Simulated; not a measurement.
Results of a calculation; reference values are marked as such.
All-electron atom: Rn V in [Xe] 4f14 5d8 6s2 6p2 7p2 (not the ground configuration). Level of theory: Dirac Kohn-Sham, PBEsol, spin-unpolarised, spherical densities, point nucleus; open shells are shared between the two j in proportion to 2j + 1 (a radial shooting solver on a logarithmic mesh with Libxc functionals).

Spin-orbit splittings of the eigenvalues, e(l+1/2) - e(l-1/2), with zeta = 2 splitting/(2l+1) and mean radii in bohr:

shell  occ.  splitting (eV)  zeta (eV)  <r> j=l-1/2  <r> j=l+1/2
2p        6            2750       1834      0.05103      0.06046
3p        6           622.1      414.7       0.1533       0.1704
3d       10           130.2      52.09       0.1475       0.1526
4p        6           156.6      104.4       0.3562       0.3915
4d       10           29.18      11.67       0.3922       0.4032
4f       14           7.065      2.019       0.4036       0.4093
5p        6           33.75      22.50       0.8031       0.8824
5d        8           4.866      1.946        1.015        1.044
6p        2           6.766      4.510        1.805        1.969
6d        0          0.8405     0.3362        2.503        2.562
7p        2           1.864      1.242        3.622        3.845

Timing: the run behind this took 0.29 s on one thread of Arm Neoverse N1. The host was shared, so the time is rough.
